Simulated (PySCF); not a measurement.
# Electric field gradients of Au(pzH)(CN), C4H4AuN3

Bonds: Au1-N2 2.078 Å, Au1-C11 1.948 Å, N2-C3 1.332 Å, N2-N6 1.334 Å, C3-C4 1.403 Å, C4-C5 1.384 Å, C5-N6 1.345 Å, C11-N12 1.164 Å. C3 carries H7; C4 carries H8; C5 carries H9; N6 carries H10.

Level of theory for the field gradients with picture change: PBE0/pcSseg-1 (x2c-TZVPall-2c with s functions decontracted on Au), 2c X2C, spin–orbit coupling included (SNSO), gas phase, finite nuclei, PBE0-D3(BJ)/def2-SVP geometry (PySCF 2.14.0).

Quadrupole moments (barn): 197Au 0.547, 14N 0.02044. Density functionals give field gradients at transition metals only roughly, most of all for d10 centres.

**Question.** Give Vzz, the asymmetry η and eQq/h.

**Answer.** 
```tsv
nucleus	atoms	Vzz (au)	η	eQq/h (MHz)
197Au	Au1	-7.019	0.12	-902.1
14N	N2	0.747	0.38	3.59
14N	N6	-0.740	0.67	-3.56
14N	N12	-0.979	0.02	-4.70
```

**Question.** Where would the pure NQR of 197Au at Au1 lie?

**Answer.** I = 3/2: ν = ½|eQq/h|(1 + η²/3)^½ = 452 MHz, an estimate for the free molecule; solids mostly lie some per cent lower.

**Question.** What do the heavy atoms' gradients become without picture change?

**Answer.** 
```json
{"atoms": "Au1", "with picture change": "-7.019", "without": "-10.247"}
```

Vzz in au. Without picture change the untransformed operator acts on decoupled orbitals, whose amplitude near the nucleus is too large.

Time and hardware: the PySCF run behind this (12 atoms in its input) took 9 min of wall time on one thread of Arm Neoverse V1, with a peak memory of 1.9 GiB. The host was shared, so the time is rough.
